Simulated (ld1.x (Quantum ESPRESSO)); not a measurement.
**BLYP TM semilocal dataset for Cm, scalar-relativistic all-electron reference.**

* Element: Cm (Z = 96)
* Generator: ld1.x (Quantum ESPRESSO) 7.5
* Type: norm-conserving Troullier–Martins (semilocal form)
* Functional: BLYP
* Relativity: scalar-relativistic
* Frozen core: [Xe] 4f14 5d10 5f7
* Valence charge: 11
* Reference configuration: 6s2 6p6 6d1 7s1 7p0 (charge +1)
* Partial waves: 6s (bound): rc 2.00 bohr; 6d (bound): rc 2.25 bohr; 6p (bound): rc 1.95 bohr
* Local potential: the p channel
* Core correction: a·sin(br)/r model core inside 1.50 bohr

Occupied shells without a wave of their own: 7s. They enter only through the test configuration that unscreens the potential, and ld1.x also counts them in the model core charge.

Estimate the cutoffs (Ry, on a coarse ladder) from which the occupation-weighted sum of valence levels, in a spherical-Bessel basis at the reference potential, stays within 10 and 1 mRy of its value at 400 Ry.

45 Ry and 70 Ry.

Its largest configuration-test error is -2318 meV (6s2 6p6 6d0 7s0 7p0), which is poor. 1 of 7 tests not solved or not reliable. Not counted: 6s2 6p6 6d1 7s1 7p1 (an occupied level unbound or not found, printed error -1.8 eV).

ld1.x takes every shell without a wave as core, so the model core holds the 7s electrons as well and exchange and correlation see them twice. This cancels in the reference configuration, but the file is broken for other ones, and its errors say nothing about a proper core correction.

Run time: the run behind this took 5.4 s on one thread (processor not recorded).
